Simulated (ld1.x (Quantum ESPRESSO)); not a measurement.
Building the ultrasoft potential for Ce (Z = 58) (PBEsol, fully relativistic).

The input file (ld1.x (Quantum ESPRESSO) 7.5):

```
&input
   title='Ce', zed=58., rel=2, dft='PBESOL', iswitch=3,
   config='[Xe] 4f1 5d1 6s2 6p0', rel_dist='average',
   nld=7, rlderiv=4.75, eminld=-4.0, emaxld=5.0, deld=0.02
 /
 &inputp
   pseudotype=3, tm=.true., lloc=-2, rcloc=1.50,
   nlcc=.false.,
   which_augfun='PSQ', rmatch_augfun=0.65,
   file_pseudopw='Ce.UPF', file_wfcaegen='ae.wfc', file_wfcncgen='nc.wfc', file_beta='beta', file_chi='chi', file_wfcusgen='us.wfc'
 /
8
6S  1  0   2.00   0.00  3.70  4.40  0.0
6S  1  0   0.00   1.50  3.70  4.40  0.0
5P  2  1   6.00   0.00  2.30  2.75  0.0
6P  3  1   0.00   0.00  2.30  2.75  0.0
5D  3  2   1.00   0.00  3.35  3.80  0.0
5D  3  2   0.00   0.35  3.35  3.80  0.0
4F  4  3   1.00   0.00  0.70  0.90  0.0
4F  4  3   0.00   3.65  0.70  0.90  0.0
 &test
   configts(1)='4f1 5p6 5d1 6s2 6p0'
 /
```

Command:

```bash
ld1.x < Ce.in > Ce.out
```

Resulting log (shortened: banner, matrices, multipoles, cross overlaps and the repeated all-electron block are left out):

```
[... start of the log left out ...]

     Wfc 5D LC norm =  0.99994139 SC norm =  0.00005805 missing  0.00000056

     Wfc 4F LC norm =  0.99965778 SC norm =  0.00034222 missing  0.00000000

     Wfc 4F LC norm =  0.99966298 SC norm =  0.00033701 missing  0.00000001
      Wfc-us  6S rcutus= 4.435  Estimated cut-off energy=     6.43 Ry
      Wfc-us  6S rcutus= 4.435  Estimated cut-off energy=     6.06 Ry
      Wfc-us  5P rcutus= 2.758  Estimated cut-off energy=    11.33 Ry
      Wfc-us  5P rcutus= 2.758  Estimated cut-off energy=    11.22 Ry
      Wfc-us  6P rcutus= 2.758  Estimated cut-off energy=    21.01 Ry
      Wfc-us  6P rcutus= 2.758  Estimated cut-off energy=    20.60 Ry
      Wfc-us  5D rcutus= 3.817  Estimated cut-off energy=     8.01 Ry
      Wfc-us  5D rcutus= 3.817  Estimated cut-off energy=     7.99 Ry
      Wfc-us  5D rcutus= 3.817  Estimated cut-off energy=    14.12 Ry
      Wfc-us  5D rcutus= 3.817  Estimated cut-off energy=    13.97 Ry
      Wfc-us  4F rcutus= 0.895  Estimated cut-off energy=   192.22 Ry
      Wfc-us  4F rcutus= 0.895  Estimated cut-off energy=   192.14 Ry
      Wfc-us  4F rcutus= 0.895  Estimated cut-off energy=   210.43 Ry
      Wfc-us  4F rcutus= 0.895  Estimated cut-off energy=   209.92 Ry

     Q pseudized with Bessel functions
     Expected ecutrho=    1315.7911 due to l1=  3   l2=  3

       Warning: n=1, l=0 expected 0 nodes, found 1
       Setting wfc to zero for this iteration
       (This warning will only be printed once per wavefunction)

       Zero norm: self consistency problem; state:  7 (l=  0, j=0.5)

 %%%%%%%%%%%%%%%%%%%%%%%%%%%%%%%%%%%%%%%%%%%%%%%%%%%%%%%%%%%%%%%%%%%%%%%%%%%%%%
     Error in routine chargeps (1):
     negative rho
 %%%%%%%%%%%%%%%%%%%%%%%%%%%%%%%%%%%%%%%%%%%%%%%%%%%%%%%%%%%%%%%%%%%%%%%%%%%%%%

     stopping ...
```

The run stopped because the pseudo-density turned negative during the self-consistent test, most likely because a state had been found with a wrong node count and its wave set to zero before.

The run took about 0.27 s on one core of a shared server CPU.
